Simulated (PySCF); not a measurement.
**Multinuclear NMR of Germanium monoxide**

Molfile (atoms numbered from 1):
```
GeO
     RDKit          3D

  2  1  0  0  0  0  0  0  0  0999 V2000
    0.8145   -0.0065   -0.0049 O   0  0  0  0  0  0  0  0  0  0  0  0
   -0.8089    0.0090   -0.0234 Ge  0  0  0  0  0  3  0  0  0  0  0  0
  1  2  3  0
M  CHG  2   1   1   2  -1
M  END
```

Theory: shielding tensors at PBE0/pcSseg-1 (GIAO), J: B3LYP/pcJ-1 (pcSseg-1 on Ge), structure optimised with PBE0-D3(BJ)/def2-SVP, in PySCF 2.14 (one computed conformer, isolated molecule, non-relativistic).

Where does $^{17}$O resonate?

Results:


```tsv
atoms	environment	σ (ppm)	δ (ppm)
O1	oxygen bonded to Ge	-410.4	630.1
```

Shieldings were converted by a linear fit to measured shifts: $^{17}$O: δ = 264.06 − 0.892σ (rms 13.4 ppm, 147 shifts, 14.2 ppm with the 1 outlier that the fit left out vs liquid water, solution or neat liquid). Occasional misses reach two or three times the rms, and more in compound classes unlike the fitted ones.

On a 400 MHz spectrometer $^{17}$O resonates near 54.2 MHz, so 1 ppm is 54.2 Hz.

Relativistic effects, spin–orbit coupling among them, are left out; they matter for Ge and for the light atoms bonded to it.

Of two timed runs behind this (inputs of 2 atoms), the shorter needed 2.2 s of wall time and the longer 3.2 s, on one thread of Intel Xeon Platinum 8259CL. Among them: PBE0/pcSseg-1 NMR shielding, 3.2 s. The hosts were shared, so the times are rough.
